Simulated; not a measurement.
Species: Tc35+. Configuration: [He] 2s2 2p4. All-electron calculation, Dirac Kohn-Sham, LDA (Slater exchange, Perdew-Wang correlation), spin-unpolarised, spherical densities, point nucleus; open shells are shared between the two j in proportion to 2j + 1. Program: a radial shooting solver on a logarithmic mesh with Libxc functionals.

Unscreened Slater integrals over Kohn-Sham orbitals (eV). Large and small components are both included.

F0(2p3/2,2p3/2): 196.63
F2(2p3/2,2p3/2): 94.079
F0(2p3/2,2p1/2): 200.03
G2(2p3/2,2p1/2): 93.526
F0(2p3/2,2s1/2): 180.77
G1(2p3/2,2s1/2): 101.66
F0(2p3/2,1s1/2): 266.18
G1(2p3/2,1s1/2): 49.185
F0(2p1/2,2p1/2): 203.67
F0(2p1/2,2s1/2): 183.29
G1(2p1/2,2s1/2): 100.48
F0(2p1/2,1s1/2): 277.43
G1(2p1/2,1s1/2): 51.292
F0(2s1/2,2s1/2): 170.75
F0(2s1/2,1s1/2): 241.10
G0(2s1/2,1s1/2): 25.157
F0(1s1/2,1s1/2): 748.64

The calculation behind this took 0.07 s of wall time on one thread (processor not recorded).
